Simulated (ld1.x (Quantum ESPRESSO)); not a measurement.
**Pseudopotential generation for Po (Z = 84): PAW, PBEsol, scalar-relativistic.**

* Element: Po
* Generator: ld1.x (Quantum ESPRESSO) 7.5
* Type: PAW
* Functional: PBEsol
* Relativity: scalar-relativistic
* Frozen core: [Xe] 4f14 5d10
* Valence charge: 6
* Reference configuration: 6s2 6p4
* Partial waves: 6s (bound): rcut 1.85, rcutus 1.95 bohr; 6s channel at 0.65 Ry: rcut 1.85, rcutus 1.95 bohr; 6p (bound): rcut 2.05, rcutus 2.75 bohr; 6p channel at 2.25 Ry: rcut 2.05, rcutus 2.75 bohr
* Local potential: all-electron potential smoothed inside 1.95 bohr (lloc = -1)
* Core correction: a·sin(br)/r model core, default radius (ld1.x builds one for every PAW set, though the input has nlcc=.false.)
* Augmentation charge: PSQ, inside the norm-conserving radii

Results:

```
Cutoffs needed                            : 10 Ry and 18 Ry (the cutoffs (Ry, on a coarse ladder) from which the occupation-weighted sum of valence levels, in a spherical-Bessel basis at the reference potential, stays within 10 and 1 mRy of its value at 400 Ry)
Ghost test                                : ghost state, extra bound levels that the all-electron valence spectrum of the same l lacks: d at -5.7 eV; a true bound ghost makes a file unfit for plane-wave use (spherical-Bessel basis up to 400 Ry, 20 bohr box)
Largest excitation error                  : -202 meV (all-electron minus pseudo) for 6s2 6p1, out of 7 test configurations
Lowest eigenvalue of the overlap operator : 0.38 (s channel)
Density cutoff estimated by the generator : 68 Ry
```

Generation and tests took about 4.8 s on one core of a shared server CPU.
